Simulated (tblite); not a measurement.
Compound: C5H2ClNP2.
SMILES: `N#Cc1cpc(Cl)cp1`

Method: GFN2-xTB as coded in tblite; computed harmonic values from a numerical Hessian at the method's own geometry, unscaled. The method is semi-empirical: single wavenumbers can be off by several per cent or more.

Harmonic wavenumbers (cm⁻¹): 53.7, 119.1, 168.7, 194.6, 225.8, 257.5, 325.1, 378.8, 445.8, 446.9, 510.9, 550.1, 610.9, 690.8, 806.6, 827.1, 833.6, 925.0, 955.7, 1096.6, 1253.5, 1260.7, 1332.7, 1454.9, 2356.9, 3008.5, 3021.5.

A = 2512, B = 613.3, C = 493.0 MHz; mass 172.935 u (most abundant isotopes); point group Cs, symmetry number 1.

Q: Zero-point energy?

A: Half the sum of the wavenumbers: 12056 cm⁻¹ = 34.47 kcal/mol.

Q: Give the ideal-gas entropy at 500 K and 1 bar in the rigid-rotor, harmonic-oscillator model (classical rotation).

A: Translation 43.95, rotation 31.97, vibration 38.33: S = 114.2 cal/(mol K).

Q: And Cp and H(500 K) − H(0)?

A: Cp = 42.80 cal/(mol K), of which vibrations give 34.85 (their classical limit is 27 R = 53.7); H(500 K) − H(0) = 13.87 kcal/mol without the zero-point energy, 9.90 from vibrations.

Q: Which modes carry the vibrational entropy at 500 K?

A: 53.7 cm⁻¹: 5.70; 119.1 cm⁻¹: 4.12; 168.7 cm⁻¹: 3.44; 194.6 cm⁻¹: 3.17; 225.8 cm⁻¹: 2.88; 257.5 cm⁻¹: 2.63 cal/(mol K); the other 21 give 16.39 together.

Q: How do the functions run with temperature in this model?

A: 
```json
{"T (K)": "100", "S (cal/(mol K))": "68.8", "Cp (cal/(mol K))": "16.4", "H − H(0) (kcal/mol)": "1.15", "G − H(0) (kcal/mol)": "-5.73", "ln q(vib)": "1.06"}
{"T (K)": "200", "S (cal/(mol K))": "83.0", "Cp (cal/(mol K))": "25.6", "H − H(0) (kcal/mol)": "3.26", "G − H(0) (kcal/mol)": "-13.35", "ln q(vib)": "3.04"}
{"T (K)": "300", "S (cal/(mol K))": "94.9", "Cp (cal/(mol K))": "32.9", "H − H(0) (kcal/mol)": "6.20", "G − H(0) (kcal/mol)": "-22.26", "ln q(vib)": "5.17"}
{"T (K)": "800", "S (cal/(mol K))": "136.2", "Cp (cal/(mol K))": "50.3", "H − H(0) (kcal/mol)": "27.98", "G − H(0) (kcal/mol)": "-80.98", "ln q(vib)": "14.86"}
{"T (K)": "1000", "S (cal/(mol K))": "147.7", "Cp (cal/(mol K))": "53.1", "H − H(0) (kcal/mol)": "38.34", "G − H(0) (kcal/mol)": "-109.41", "ln q(vib)": "18.08"}
```

q(vib) and H(0) count from the zero-point level.

Q: Blend soft modes into free rotors: weight 1/[1 + (100 cm⁻¹/ν̃)⁴] for the oscillator and the rest for a rotor with moment μB/(μ + B), μ = h/(8π²ν), B = 10⁻⁴⁴ kg m². What vibrational entropy results?

A: 36.33 cal/(mol K) in place of 38.33, which changes −T·S at 500 K by +1.00 kcal/mol.

Q: What must be added to the electronic energy to get the Gibbs energy at 500 K and 1 bar?

A: ZPE + [H(500 K) − H(0)] − T·S = 34.47 + 13.87 − 57.12 = -8.78 kcal/mol.

Hindered rotation and anharmonicity are outside this model.

Hardware: an AMD EPYC 9R14 with one thread, on a shared host. Cost: 0.43 s. This covers the Hessian and the dipole derivatives.
